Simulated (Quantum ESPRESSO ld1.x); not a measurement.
The run below uses ld1.x (Quantum ESPRESSO 7.5).

```
 &input
    zed=91.0,
    iswitch=1,
    rel=2,
    dft='REVPBE',
    config='[Rn] 5f1 6d1',
    rel_dist='average',
    verbosity='high',
    lsmall=.true.,
    prefix='ld1',
    max_out_wfc=37,
    file_charge='ld1.rho',
 /
```

Command: `OMP_NUM_THREADS=1 ld1.x < ld1.in > ld1.out`

Output (excerpt):

```
     Program LD1 v.7.5 starts

     --------------------------- All-electron run ----------------------------

     dirac relativistic calculation

     atomic number is 91.00
     dft =REVPBE   lsd =0 sic =0 latt =0  beta=0.20 tr2=1.0E-14
     Exchange-correlation= REVPBE
                           (   1   4   4   4   0   0   0)
     mesh =2141 r(mesh) = 100.39782 a.u. xmin = -8.00 dx = 0.00800
     1 Ry =  13.60569312 eV, c = 137.03599908

     n l j   nl                  e(Ry)          e(Ha)          e(eV)
     Spin orbit split results
     1 0 0.5 1S 1( 2.00)   -8292.355628963   -4146.177814481-112823.2459544
     2 0 0.5 2S 1( 2.00)   -1543.776808336    -771.888404168 -21004.1535046
     2 1 0.5 2P 1( 2.00)   -1487.672728363    -743.836364182 -20240.8186096
     2 1 1.5 2P 1( 4.00)   -1221.065261214    -610.532630607 -16613.4392272
     3 0 0.5 3S 1( 2.00)    -389.664202969    -194.832101484  -5301.6515666
     3 1 0.5 3P 1( 2.00)    -364.278262038    -182.139131019  -4956.2582447
     3 1 1.5 3P 1( 4.00)    -303.025923589    -151.512961795  -4122.8777247
     4 0 0.5 4S 1( 2.00)    -100.024228624     -50.012114312  -1360.8989595
     4 1 0.5 4P 1( 2.00)     -88.644973620     -44.322486810  -1206.0763080
     4 1 1.5 4P 1( 4.00)     -72.767338731     -36.383669366   -990.0500802
     3 2 1.5 3D 1( 4.00)    -262.866588211    -131.433294106  -3576.4821315
     3 2 2.5 3D 1( 6.00)    -250.375822405    -125.187911202  -3406.5366051
     5 0 0.5 5S 1( 2.00)     -23.554951165     -11.777475582   -320.4814371
     5 1 0.5 5P 1( 2.00)     -19.187158972      -9.593579486   -261.0545969
     5 1 1.5 5P 1( 4.00)     -15.488368085      -7.744184043   -210.7299831
     4 2 1.5 4D 1( 4.00)     -54.654556169     -27.327278084   -743.6131190
     4 2 2.5 4D 1( 6.00)     -51.727441938     -25.863720969   -703.7877010
     6 0 0.5 6S 1( 2.00)      -5.189256040      -2.594628020    -70.6034252
     5 2 1.5 5D 1( 4.00)      -9.106107936      -4.553053968   -123.8949101
     5 2 2.5 5D 1( 6.00)      -8.557464133      -4.278732067   -116.4302309
     4 3 2.5 4F 1( 6.00)     -27.951911622     -13.975955811   -380.3051317
     4 3 3.5 4F 1( 8.00)     -27.197283420     -13.598641710   -370.0378920
     6 1 0.5 6P 1( 2.00)      -3.906211800      -1.953105900    -53.1467190
     6 1 1.5 6P 1( 4.00)      -3.256070530      -1.628035265    -44.3010964
     5 3 2.5 5F 1( 0.43)      -2.045721090      -1.022860545    -27.8334534
     5 3 3.5 5F 1( 0.57)      -1.985243358      -0.992621679    -27.0106119
     6 2 1.5 6D 1( 0.40)      -1.740517429      -0.870258714    -23.6809460
     6 2 2.5 6D 1( 0.60)      -1.677713981      -0.838856991    -22.8264616
     Averaged results
     1 0     1S 1( 2.00)   -8292.355628963   -4146.177814481-112823.2459544
     2 0     2S 1( 2.00)   -1543.776808336    -771.888404168 -21004.1535046
     2 1     2P 1( 6.00)   -1309.934416930    -654.967208465 -17822.5656880
     3 0     3S 1( 2.00)    -389.664202969    -194.832101484  -5301.6515666
     3 1     3P 1( 6.00)    -323.443369739    -161.721684869  -4400.6712313
     4 0     4S 1( 2.00)    -100.024228624     -50.012114312  -1360.8989595
     4 1     4P 1( 6.00)     -78.059883694     -39.029941847  -1062.0588228
     3 2     3D 1(10.00)    -255.372128728    -127.686064364  -3474.5148156
     5 0     5S 1( 2.00)     -23.554951165     -11.777475582   -320.4814371
     5 1     5P 1( 6.00)     -16.721298381      -8.360649191   -227.5048544
     4 2     4D 1(10.00)     -52.898287630     -26.449143815   -719.7178682
     6 0     6S 1( 2.00)      -5.189256040      -2.594628020    -70.6034252
     5 2     5D 1(10.00)      -8.776921654      -4.388460827   -119.4161026
     4 3     4F 1(14.00)     -27.520695507     -13.760347753   -374.4381376
     6 1     6P 1( 6.00)      -3.472784287      -1.736392143    -47.2496373
     5 3     5F 1( 1.00)      -2.011162386      -1.005581193    -27.3632582
     6 2     6D 1( 1.00)      -1.702835360      -0.851417680    -23.1682554

     final scf error:  9.8E-15 reached in  35 iterations

     Etot =  -54602.158803 Ry,  -27301.079401 Ha, -742900.216520 eV

     Ekin =   66620.122238 Ry,   33310.061119 Ha,  906412.938986 eV
     Encl = -140516.973039 Ry,  -70258.486519 Ha,-1911830.813736 eV
     Eh   =   20232.292721 Ry,   10116.146360 Ha,  275274.365936 eV
     Exc  =    -937.600723 Ry,    -468.800361 Ha,  -12756.707705 eV

     normalization and overlap integrals

     s(1S/1S) =  1.000000  <r> =   0.0139  <r2> =    0.0003  r(max) =   0.0083
     LC norm =  0.87554010 + SC norm =  0.12445990 =  1.00000000
     s(2S/2S) =  1.000000  <r> =   0.0574  <r2> =    0.0040  r(max) =   0.0491
     LC norm =  0.97074616 + SC norm =  0.02925384 =  1.00000000
     s(2P/2P) =  1.000000  <r> =   0.0466  <r2> =    0.0028  r(max) =   0.0359
     LC norm =  0.97064588 + SC norm =  0.02935412 =  1.00000000
     s(2P/2P) =  1.000000  <r> =   0.0567  <r2> =    0.0039  r(max) =   0.0442
     LC norm =  0.97508323 + SC norm =  0.02491677 =  1.00000000
     s(3S/3S) =  1.000000  <r> =   0.1495  <r2> =    0.0257  r(max) =   0.1388
     LC norm =  0.98997880 + SC norm =  0.01002120 =  1.00000000
     s(3P/3P) =  1.000000  <r> =   0.1406  <r2> =    0.0232  r(max) =   0.1291
     LC norm =  0.99003354 + SC norm =  0.00996646 =  1.00000000
     s(3P/3P) =  1.000000  <r> =   0.1588  <r2> =    0.0293  r(max) =   0.1468
     LC norm =  0.99133603 + SC norm =  0.00866397 =  1.00000000
     s(4S/4S) =  1.000000  <r> =   0.3256  <r2> =    0.1198  r(max) =   0.3089
     LC norm =  0.99638372 + SC norm =  0.00361628 =  1.00000000
     s(4P/4P) =  1.000000  <r> =   0.3242  <r2> =    0.1198  r(max) =   0.3064
     LC norm =  0.99648745 + SC norm =  0.00351255 =  1.00000000
     s(4P/4P) =  1.000000  <r> =   0.3605  <r2> =    0.1476  r(max) =   0.3400
     LC norm =  0.99698826 + SC norm =  0.00301174 =  1.00000000
     s(3D/3D) =  1.000000  <r> =   0.1370  <r2> =    0.0220  r(max) =   0.1136
     LC norm =  0.99144485 + SC norm =  0.00855515 =  1.00000000
     s(3D/3D) =  1.000000  <r> =   0.1424  <r2> =    0.0237  r(max) =   0.1173
     LC norm =  0.99177294 + SC norm =  0.00822706 =  1.00000000
     s(5S/5S) =  1.000000  <r> =   0.6823  <r2> =    0.5204  r(max) =   0.6448
     LC norm =  0.99885523 + SC norm =  0.00114477 =  1.00000000
     s(5P/5P) =  1.000000  <r> =   0.7112  <r2> =    0.5679  r(max) =   0.6657
     LC norm =  0.99894885 + SC norm =  0.00105115 =  1.00000000
     s(5P/5P) =  1.000000  <r> =   0.7897  <r2> =    0.6998  r(max) =   0.7387
     LC norm =  0.99911665 + SC norm =  0.00088335 =  1.00000000
     s(4D/4D) =  1.000000  <r> =   0.3579  <r2> =    0.1476  r(max) =   0.3293
     LC norm =  0.99719762 + SC norm =  0.00280238 =  1.00000000
     s(4D/4D) =  1.000000  <r> =   0.3688  <r2> =    0.1565  r(max) =   0.3373
     LC norm =  0.99731985 + SC norm =  0.00268015 =  1.00000000
     s(6S/6S) =  1.000000  <r> =   1.4895  <r2> =    2.4722  r(max) =   1.3787
     LC norm =  0.99971380 + SC norm =  0.00028620 =  1.00000000
     s(5D/5D) =  1.000000  <r> =   0.8881  <r2> =    0.8955  r(max) =   0.8002
     LC norm =  0.99930375 + SC norm =  0.00069625 =  1.00000000
     s(5D/5D) =  1.000000  <r> =   0.9160  <r2> =    0.9525  r(max) =   0.8262
     LC norm =  0.99934017 + SC norm =  0.00065983 =  1.00000000
     s(4F/4F) =  1.000000  <r> =   0.3596  <r2> =    0.1518  r(max) =   0.2897
     LC norm =  0.99766284 + SC norm =  0.00233716 =  1.00000000
     s(4F/4F) =  1.000000  <r> =   0.3651  <r2> =    0.1563  r(max) =   0.2920
     LC norm =  0.99771284 + SC norm =  0.00228716 =  1.00000000
     s(6P/6P) =  1.000000  <r> =   1.6503  <r2> =    3.0460  r(max) =   1.5055
     LC norm =  0.99976752 + SC norm =  0.00023248 =  1.00000000
     s(6P/6P) =  1.000000  <r> =   1.8512  <r2> =    3.8298  r(max) =   1.6839
     LC norm =  0.99981369 + SC norm =  0.00018631 =  1.00000000
     s(5F/5F) =  1.000000  <r> =   1.4085  <r2> =    2.3823  r(max) =   1.0759
     LC norm =  0.99970195 + SC norm =  0.00029805 =  1.00000000
     s(5F/5F) =  1.000000  <r> =   1.4385  <r2> =    2.4866  r(max) =   1.1020
     LC norm =  0.99971325 + SC norm =  0.00028675 =  1.00000000
     s(6D/6D) =  1.000000  <r> =   2.4789  <r2> =    6.9484  r(max) =   2.1407
     LC norm =  0.99989611 + SC norm =  0.00010389 =  1.00000000
     s(6D/6D) =  1.000000  <r> =   2.5598  <r2> =    7.4061  r(max) =   2.2281
     LC norm =  0.99990213 + SC norm =  0.00009787 =  1.00000000

     LC charge = 87.27322413 + SC charge =  0.72677587 = 88.00000000

     ------------------------ End of All-electron run ------------------------
```

Run on one thread of a shared host, so times are rough (Intel(R) Xeon(R) Processor @ 2.60GHz): 0.9 s of CPU time, 0.94 s wall, 35 iterations on 2141 mesh points.
